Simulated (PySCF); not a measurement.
## GeBH5NO3F

GeBH5NO3F is a molecule drawn to mimic a surface site (built as: Ge site whose three back bonds go to F, OB(OH)2, NH2; end group H), neutral, singlet. The structure, one conformer, was relaxed in the gas phase by PBE0-D3(BJ)/def2-SVP. No frequency run checks that it is a minimum.

SMILES: [NH2][GeH]([F])[O]B(O)O

```csv
atom,x (Å),y (Å),z (Å)
Ge1,-0.020,0.641,1.357
F2,1.177,0.715,2.607
O3,0.235,-0.929,0.573
B4,-0.056,-1.233,-0.721
O5,0.265,-2.449,-1.247
O6,-0.691,-0.311,-1.515
N7,0.385,1.924,0.161
H8,-1.364,0.620,2.094
H9,0.715,-2.999,-0.598
H10,-0.833,-0.650,-2.404
H11,0.268,2.887,0.457
H12,-0.042,1.757,-0.748
```

Shieldings: GIAO PBE0/pcSseg-1. Shifts are against computed references at the same level: H TMS (σ 31.27 ppm). Core levels by delta-SCF with SCAN, pcX-2 on the ionised atom and pcseg-1 elsewhere, spin-free X2C; from the vacuum level, for chosen atoms.

(1) Give the NMR and core-level values of the distinct atoms.

(2) Which of O3, O5 holds its core electrons tightest, and by how much against the loosest?

(3) By CAM-B3LYP/def2-SVPD (TDDFT singlets, Tamm-Dancoff triplets, ionisation by delta-SCF), where does absorption start, and what does vertical ionisation take?

Answers

(1) 
| atoms | bonded to | σ (ppm) | δ (ppm) | core level (eV) |
| --- | --- | --- | --- | --- |
| Ge1 | 1 F + 1 N + 1 O + 1 H | 1315.7 | - | - |
| F2 | 1 Ge | 339.9 | - | 1s 691.31 |
| O3 | 1 B + 1 Ge | 225.4 | - | 1s 538.16 |
| B4 | 3 O | 82.3 | - | 1s 198.40 |
| O5 | 1 B + 1 H | 245.6 | - | 1s 539.27 |
| O6 | 1 B + 1 H | 253.3 | - | - |
| N7 | 1 Ge + 2 H | 236.0 | - | 1s 404.95 |
| H8 | 1 Ge | 25.28 | 5.99 | - |
| H9 | 1 O | 28.04 | 3.23 | - |
| H10 | 1 O | 28.31 | 2.96 | - |
| H11 | 1 N | 30.51 | 0.76 | - |
| H12 | 1 N | 29.22 | 2.05 | - |

Values are those of this one static structure; atoms that internal rotation interchanges would show their mean in an NMR spectrum.

(2) O5 (bonded to 1 B + 1 H), by 1.11 eV over O3 (bonded to 1 B + 1 Ge).

(3) The lowest singlet lies at 6.94 eV (f 0.054), the lowest triplet at 6.39 eV; vertical ionisation takes 10.47 eV.

Shieldings and excitations lack spin-orbit coupling, which matters at and next to atoms heavier than Zn.

The 3 runs behind this took 3.7 min in all, one thread each of Arm Neoverse V1 on a shared host, launched as `OMP_NUM_THREADS=1 python cluster_run.py task.json out`.
